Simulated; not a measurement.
Po64+, 20 electrons, occupied as [Ar] 3d2 (the NIST ground configuration). Calculated with a radial shooting solver on a logarithmic mesh with Libxc functionals: scalar-relativistic Kohn-Sham, PBE, spin-unpolarised, spherical densities, point nucleus.

Normalised radial functions P(r) = r R(r), r in bohr:

```
   r/bohr * 1s, o 2p, + 3p (the largest magnitude, 7.07, reaches the edge; | marks zero, & curves that meet)
 0.001745                             &             *
 0.002165                             &               *
 0.002688                             +o                *
 0.003336                             +o                  *
  0.00414                             |&                    *
 0.005138                             |+o                     *
 0.006377                             |+o                       *
 0.007914                             | +o                       *
 0.009822                             | + o                      *
  0.01209                             |  + o                    *
  0.01501                             |   +  o                *
  0.01863                             |    +   o            *
  0.02312                             |     +    o      *
  0.02869                             |     +      &
  0.03561                             |     +  *    o
   0.0442                             |    *+        o
  0.05485                             |  *+          o
  0.06808                             |&           o
  0.08382                          +  *         o
    0.104                      +      *      o
   0.1291                   +         *   o
   0.1602                   +         * o
   0.1989                    +        *o
   0.2468                        +    &
   0.3063                          +  &
   0.3802                            +&
   0.4718                             &
```

1s: eigenvalue -98212 eV, 0 radial nodes, <r> = 0.0155 bohr, 90 % of the charge inside 0.0285 bohr. 2p: eigenvalue -19177.0 eV, 0 radial nodes, <r> = 0.0592 bohr, 90 % of the charge inside 0.0964 bohr. 3p: eigenvalue -7619.5 eV, 1 radial node at r = 0.0713 bohr, <r> = 0.160 bohr, 90 % of the charge inside 0.237 bohr.

The calculation behind this took 0.07 s (wall time) on one thread (processor not recorded).
